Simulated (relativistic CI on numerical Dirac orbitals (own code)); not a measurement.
**Radial parameters of Bh33+**

Computed by Dirac-Coulomb-Breit CI, separate exchange-only KLI orbitals for each configuration, a model potential for QED, unscaled Slater integrals (own radial code, finite nucleus).

Slater integrals F^k, G^k are unscaled and averaged over j, outside the closed core [Kr] 4d10 4f14; ζ comes from projecting the Hamiltonian with its Breit term on Σ l·s of the shell.

- 5s2.5p6.5d6: F^2(5d,5d) = 180220, F^4(5d,5d) = 124880, ζ(5d) = 93217 cm⁻¹; <r>(5d) = 0.5756, <r^2>(5d) = 0.3726 (bohr units).
- 5s2.5p6.5d5.5f: F^2(5d,5d) = 180250, F^4(5d,5d) = 124900, ζ(5d) = 93429, F^2(5d,5f) = 171860, F^4(5d,5f) = 117820, G^1(5d,5f) = 212080, G^3(5d,5f) = 136950, G^5(5d,5f) = 100490, ζ(5f) = 16512 cm⁻¹; <r>(5d) = 0.5754, <r^2>(5d) = 0.3724, <r>(5f) = 0.6117, <r^2>(5f) = 0.4242 (bohr units).
- 5s2.5p5.5d7: ζ(5p) = 949890, F^2(5d,5d) = 180300, F^4(5d,5d) = 124930, F^2(5p,5d) = 185710, G^1(5p,5d) = 228050, G^3(5p,5d) = 146050, ζ(5d) = 93572 cm⁻¹; <r>(5p) = 0.5271, <r^2>(5p) = 0.3118, <r>(5d) = 0.5752, <r^2>(5d) = 0.3722 (bohr units).

Q: Give the Racah parameters of the d shell in 5s2.5p6.5d6.

A: B = F²/49 − 5F⁴/441 = 2262 cm⁻¹ and C = 35F⁴/441 = 9911 cm⁻¹.

Averages of the first 10 configurations, taken without configuration mixing, which lowers the lowest level and can move excited configurations by several eV; other configurations of the list can lie among them:

```csv
Configuration,Parity,States,Average energy above the lowest level (eV)
5s2.5p6.5d6,even,210,49.9
5s2.5p6.5d5.5f,odd,3528,253.0
5s2.5p5.5d7,odd,720,284.4
5s2.5p4.5d8,even,675,521.5
5s2.5p6.5d5.6s,even,504,284.7
5s2.5p6.5d5.5g,even,4536,442.9
5s.5p6.5d7,even,240,508.4
5s2.5p6.5d4.5f.6s,odd,5880,489.2
5s2.5p6.5d5.6p,odd,1512,380.9
5s2.5p6.5d4.6s2,even,210,523.7
```

The run behind this needed 2.2 s (wall time) on one thread (processor not recorded).
